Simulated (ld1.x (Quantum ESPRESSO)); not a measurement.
# An odd input for ld1.x (Quantum ESPRESSO) 7.5 (radium)

Command:

```bash
ld1.x < Ra.in > Ra.out
```

Input:

```
&input
   title='Ra', zed=88., rel=1, dft='PZ', iswitch=3,
   config='[Rn] 6d0 7s1.75 7p0.25',
   nld=3, rlderiv=4.55, eminld=-5.0, emaxld=5.0, deld=0.02
 /
 &inputp
   pseudotype=2, tm=.false., lloc=-1, rcloc=4.05,
   nlcc=.true., new_core_ps=.true., rcore=1.45,
   file_pseudopw='Ra.UPF', file_wfcaegen='ae.wfc', file_wfcncgen='nc.wfc', file_beta='beta', file_chi='chi'
 /
3
6S  1  0   2.00   0.00  2.25  2.25  0.0
6P  2  1   6.00   0.00  3.00  3.00  0.0
6D  3  2   0.00   0.00  4.20  4.20  0.0
 &test
   configts(1)='6s2 6p6 6d0 7s1.75 7p0.25'
 /
```

Output (end):

```

     s(1S/1S) =  1.000000  <r> =   0.0146  <r2> =    0.0003  r(max) =   0.0087
     s(2S/2S) =  1.000000  <r> =   0.0612  <r2> =    0.0045  r(max) =   0.0516
     s(2P/2P) =  1.000000  <r> =   0.0564  <r2> =    0.0039  r(max) =   0.0438
     s(3S/3S) =  1.000000  <r> =   0.1579  <r2> =    0.0285  r(max) =   0.1455
     s(3P/3P) =  1.000000  <r> =   0.1612  <r2> =    0.0301  r(max) =   0.1474
     s(4S/4S) =  1.000000  <r> =   0.3440  <r2> =    0.1335  r(max) =   0.3239
     s(4P/4P) =  1.000000  <r> =   0.3690  <r2> =    0.1546  r(max) =   0.3448
     s(3D/3D) =  1.000000  <r> =   0.1463  <r2> =    0.0250  r(max) =   0.1207
     s(5S/5S) =  1.000000  <r> =   0.7309  <r2> =    0.5974  r(max) =   0.6857
     s(5P/5P) =  1.000000  <r> =   0.8254  <r2> =    0.7653  r(max) =   0.7673
     s(4D/4D) =  1.000000  <r> =   0.3845  <r2> =    0.1702  r(max) =   0.3491
     s(6S/6S) =  1.000000  <r> =   1.6705  <r2> =    3.1227  r(max) =   1.5071
     s(5D/5D) =  1.000000  <r> =   0.9962  <r2> =    1.1309  r(max) =   0.8804
     s(4F/4F) =  1.000000  <r> =   0.3877  <r2> =    0.1772  r(max) =   0.3081
     s(6P/6P) =  1.000000  <r> =   2.0945  <r2> =    4.9572  r(max) =   1.8407
     s(6D/6D) =  1.000000  <r> =   4.1554  <r2> =   20.8716  r(max) =   2.9972
     s(7S/7S) =  1.000000  <r> =   4.6489  <r2> =   24.4212  r(max) =   3.9955
     s(7P/7P) =  1.000000  <r> =   6.7681  <r2> =   52.1619  r(max) =   5.7412

     ------------------------ End of All-electron run ------------------------

     --------------------- Generating NC pseudopotential ---------------------

      Generating local potential from pseudized AE potential:
      Matching radius rcloc =   4.0500

      Local pseudo, rcloc= 4.046 Estimated cut-off energy=     1.48 Ry

      Computing core charge for nlcc:

       r > 1.45 : true rho core
      Core charge pseudized with two Bessel functions
      Integrated core pseudo-charge :  21.87

      Wfc   6S  rcut= 2.277  Estimated cut-off energy=       25.58 Ry
     l=   0 Node at 0.20395889
      This function has    1 nodes for 0 < r <    2.277

 %%%%%%%%%%%%%%%%%%%%%%%%%%%%%%%%%%%%%%%%%%%%%%%%%%%%%%%%%%%%%%%%%%%%%%%%%%%%%%
     Error in routine compute_phi (1):
     phi has nodes before r_c
 %%%%%%%%%%%%%%%%%%%%%%%%%%%%%%%%%%%%%%%%%%%%%%%%%%%%%%%%%%%%%%%%%%%%%%%%%%%%%%

     stopping ...
```

Problem. This input was made by a single change from one that runs to its end. What was changed?

Solution. The change: tm switched. The program stops during the generation: "compute_phi: phi has nodes before r_c".

Cost: of two timed runs behind this (1 unconverged or failed), the shorter lasted 0.18 s of wall time and the longer 3.3 s, on one thread (processor not recorded).
